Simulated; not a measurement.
Cu(CNMe)(SH) (C₂H₄CuNS). The state is a triplet with charge 0. Geometry r2SCAN-D4/def2-SVP, that of the neutral singlet; atoms count from 1.

```xyz
9

Cu    0.008    0.102    2.122
C     0.109   -0.043    0.332
N     0.169   -0.135   -0.839
C     0.247   -0.248   -2.239
H     1.147   -0.816   -2.521
H     0.301    0.752   -2.697
H    -0.640   -0.771   -2.627
S    -0.076    0.255    4.255
H    -1.265    0.903    4.213
```

At PBE0-D4/def2-TZVP a singlet of charge 0 lies 3.88 eV below the triplet at the same geometry.

Estimate the Mulliken populations from the PBE0/def2-TZVP orbitals of the program.


```
atom  charge (e)  spin (α − β)  d electrons
 Cu1        0.30          0.49         9.49
  C2       -0.57          0.53            –
  N3        0.02          0.26            –
  C4       -0.26         -0.04            –
  H5        0.13          0.05            –
  H6        0.15          0.01            –
  H7        0.15          0.02            –
  S8       -0.10          0.68            –
  H9        0.19          0.00            –
```
Mulliken values depend strongly on the basis.

Where does the spin sit?

Summed by element: Cu 0.49, C 0.50, N 0.26, H 0.07, S 0.68, of 2 unpaired in all. Largest on single atoms: S8 0.68, C2 0.53, Cu1 0.49.

And the Mayer bond orders between heavy atoms (over 0.3)?

Cu1–C2 0.96 (1.80 Å); Cu1–S8 1.22 (2.14 Å); C2–N3 2.02 (1.18 Å); N3–C4 0.99 (1.41 Å).
